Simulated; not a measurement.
The numbers below are computed, except where a source is named.
Q: Neutral oganesson, [Rn] 5f14 6d10 7s2 7p6. Level of theory: non-relativistic Kohn-Sham, exchange-only LDA, spin-polarised, spherical densities, point nucleus (a radial shooting solver on a logarithmic mesh with Libxc functionals). Every spin shell is full or empty, so the densities are truly spherical. Functionals are evaluated on that one density, not self-consistently. Rank these exchange functionals by their error against the exact value of the orbitals, and give that value: LDA, revPBE, RPBE, PW86, B86b, G96, EV93, TPSS, revTPSS, r2SCAN, Tao-Mo, TASK, MVS.

A: Exact: -645.552 hartree. From best to worst, with 100 (|E| - |E exact|)/|E exact| (equal figures are ties): MVS -0.02, B86b -0.06, RPBE -0.27, revPBE -0.30, r2SCAN -0.30, G96 +0.45, TPSS -0.54, PW86 -0.54, EV93 -0.63, Tao-Mo -0.84, revTPSS -0.90, TASK -1.60, LDA -3.22.

Time and hardware: the calculation behind this took 0.52 s of wall time on one thread (processor not recorded).
